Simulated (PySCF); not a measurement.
These 5 structures share the formula C8H11N. Computed with PBE0-D3(BJ)/def2-SVP geometry optimisation, gas phase in PySCF. Energies are electronic, without zero-point or thermal terms, for one conformer each. No frequencies were run at this level. Point groups hold within 0.08 Å.

Question: Rank from lowest to highest electronic energy at this level (kcal/mol).
A. `[CH3:1][CH2:2][CH2:3][c:4]1[cH:5][cH:6][n:7][cH:8][cH:9]1` with C1–C2–C3–C4 180°, C2–C3–C4–C5 89°
B. `[CH3:1][CH2:2][c:3]1[cH:4][cH:5][c:6]([NH2:7])[cH:8][cH:9]1` with C1–C2–C3–C4 88°
C. `[CH3:1][CH2:2][CH2:3][c:4]1[cH:5][cH:6][cH:7][cH:8][n:9]1` with C1–C2–C3–C4 -63°, C2–C3–C4–C5 -83° (2-propylpyridine)
D. `[CH2:1]=[CH:2]/[CH:3]=[CH:4]/[CH:5]=[CH:6]/[CH:7]=[CH:8]/[NH2:9]` with C1–C2–C3–C4 180°, C3–C4–C5–C6 180°, C5–C6–C7–C8 180°
E. `[CH3:1][CH2:2][CH2:3][c:4]1[cH:5][cH:6][cH:7][n:8][cH:9]1` with C1–C2–C3–C4 180°, C2–C3–C4–C5 88°

Answer: B (0.0), C (5.8), A (6.9), E (7.4), D (51.9).

As drawn, the lowest has an aromatic ring, which the highest lacks; the highest has a C=C bond outside aromatic rings, which the lowest lacks. Neighbours under 2.5 kcal/mol apart (CCCc1ccccn1 and CCCc1ccncc1; CCCc1ccncc1 and CCCc1cccnc1) can change places with a better method, another conformer or zero-point energy.

```json
{"SMILES": "CCc1ccc(N)cc1", "E (Eh)": "-365.55641", "E rel (kcal/mol)": "0.0", "dipole (D)": "1.66", "point group": "Cs", "A, B, C (MHz)": "4402, 946.8, 837.8"}
{"SMILES": "CCCc1ccccn1", "E (Eh)": "-365.54719", "E rel (kcal/mol)": "5.8", "dipole (D)": "1.79", "point group": "C1", "A, B, C (MHz)": "3342, 1107, 978.2"}
{"SMILES": "CCCc1ccncc1", "E (Eh)": "-365.54536", "E rel (kcal/mol)": "6.9", "dipole (D)": "2.76", "point group": "Cs", "A, B, C (MHz)": "4562, 854.6, 770.6"}
{"SMILES": "CCCc1cccnc1", "E (Eh)": "-365.54461", "E rel (kcal/mol)": "7.4", "dipole (D)": "2.43", "point group": "C1", "A, B, C (MHz)": "4480, 864.5, 775.4"}
{"SMILES": "C=C/C=C/C=C/C=C/N", "E (Eh)": "-365.47363", "E rel (kcal/mol)": "51.9", "dipole (D)": "4.66", "point group": "–", "A, B, C (MHz)": "17834, 387.4, 379.3"}
```

Time and hardware: 5 timed runs behind this (PBE0-D3(BJ)/def2-SVP geometry optimisation; inputs of 20 atoms) took 64 s to 2.5 min of wall time each (median 70 s), on one thread of Arm Neoverse V1 or Arm Neoverse V2. The hosts were shared, so the times are rough.
